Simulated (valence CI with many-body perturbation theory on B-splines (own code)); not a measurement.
## At⁷⁹⁺: one-electron terms

Computed by configuration interaction combined with many-body perturbation theory (CI+MBPT): four valence electrons over a frozen Dirac-Fock core [He], radial functions for each j: 11 s, 11 p, 10 d, 8 f, 5 g, 2 h, with the one-electron correlation potential Σ1, the two-electron term Σ2, the three-electron term Σ3, Breit, model QED; selected CI, second order for the rest, scaled by the run's own slope (own B-spline code, finite nucleus).

No measured spectrum was set against this ion. As an estimate, large intervals hold to a few tenths of a per cent, small ones and those within an open d or f shell to about a per cent. Among the levels kept, up to 1100 cm⁻¹ of a level comes from second order outside the variational space, and about a tenth of that is noise between levels of different J, which matters for small intervals.

These are the spectroscopic orbitals of the CI (the correlating ones are not listed), shaped by the core and the other valence electrons. h is the expectation value of the core's Dirac-Fock operator, without the valence repulsion; Σ1 is computed up to l = 3 at one energy for each symmetry, that of its lowest orbital but kept below the first core excitation, so for empty shells it is not the orbital's own correlation shift; Breit and QED include the response of the core.

```
Orbital  h (hartree)  Σ1 (cm⁻¹)  Breit (cm⁻¹)  QED (cm⁻¹)  ⟨r⟩ (bohr)
  2s1/2      -999.41      -1691        205470      269449     0.06166
  3s1/2      -429.74       -437         56036       77145      0.1461
  4s1/2      -236.14       -173         21854       31334      0.2685
  5s1/2      -148.73      -85.3         10826       15651      0.4283
  6s1/2       -102.1      -48.2          6127        8897      0.6256
  7s1/2      -74.372      -29.9          3799        5531      0.8601
  2p1/2      -990.17      -5371        417090       25046     0.05014
  3p1/2      -427.19      -1266        108401        5287      0.1354
  4p1/2      -235.11       -491         41803        2034      0.2583
  5p1/2      -148.21       -241         20595         996      0.4187
  6p1/2      -101.81       -135         11627         561      0.6167
  7p1/2      -74.191      -83.8          7199         347      0.8518
  2p3/2      -883.93      -2584        118244       43373     0.05872
  3p3/2      -395.54       -619         33746       11511      0.1477
  4p3/2       -221.9       -243         17829        4666      0.2747
  5p3/2      -141.52       -120          8989        2341      0.4393
  6p3/2       -97.97      -68.1          5149        1338      0.6414
  7p3/2      -71.789      -42.4          3222         836      0.8806
  3d3/2      -394.73       -278          3763       -64.3      0.1241
  4d3/2      -221.56       -123          2086         179      0.2516
  5d3/2      -141.34      -63.9           987         133      0.4166
  6d3/2      -97.869      -37.2           597        88.9      0.6192
  7d3/2      -71.726      -23.5           386        60.2      0.8589
  3d5/2      -386.41       -218          1182        3473      0.1281
  4d5/2      -218.02      -95.2           659        1648      0.2565
  5d5/2      -139.53      -49.4           305         881      0.4226
  6d5/2      -96.821      -28.8           185         520      0.6263
  7d5/2      -71.067      -18.2           120         331      0.8670
  4f5/2      -217.94      -20.7          21.6        -404      0.2200
  5f5/2      -139.49      -11.9          18.0        -192      0.3863
  6f5/2      -96.799       -7.3          10.6        -107      0.5902
  7f5/2      -71.054       -4.7           7.4       -65.2      0.8314
  4f7/2      -216.26      -18.8           6.6         390      0.2227
  5f7/2      -138.63      -10.7           5.5         215      0.3893
  6f7/2      -96.297       -6.5           3.0         129      0.5937
  7f7/2      -70.737       -4.2           2.1        83.2      0.8354
  5g7/2      -138.62                      0.1        -134      0.3396
  6g7/2      -96.291                      0.1       -77.5      0.5440
  7g7/2      -70.733                      0.1       -48.7      0.7859
  5g9/2      -138.11                      0.0         108      0.3416
  6g9/2      -95.995                      0.0        62.9      0.5462
  7g9/2      -70.547                      0.0        39.9      0.7883
  6h9/2      -95.994                                           0.4838
 6h11/2      -95.799                                           0.4854
```

Among the shells of the start configuration 2s2 2p2, Σ1 is largest in size for 2p1/2, where it is 0.0025 % of h.

Lowest root of each symmetry, sizes in configuration state functions:

```tsv
J	Parity	Roots	Reference	Variational	Second order	Change by selected CI (cm⁻¹)	Change by second order (cm⁻¹)
0	even	17	53	27234	26177	-33193	0
1	even	29	124	31999	130227	-26103	-147
2	even	31	150	31993	237318	-27419	-301
3	even	17	123	31994	233368	-22498	-344
4	even	6	83	31999	181177	-22517	-91
5	even	2	46	21124	60431	-20027	-12
0	odd	13	49	23458	27700	-29761	-1
1	odd	30	127	31993	130403	-35563	-156
2	odd	29	147	31999	227797	-29613	-288
3	odd	17	122	31997	258765	-24756	-351
4	odd	6	82	31999	156938	-20752	-106
5	odd	1	45	17244	66093	-27868	-12
```

Timing: the run behind this took 1.8 min (wall time) on one thread of Arm Neoverse V1. The host was shared with other jobs.
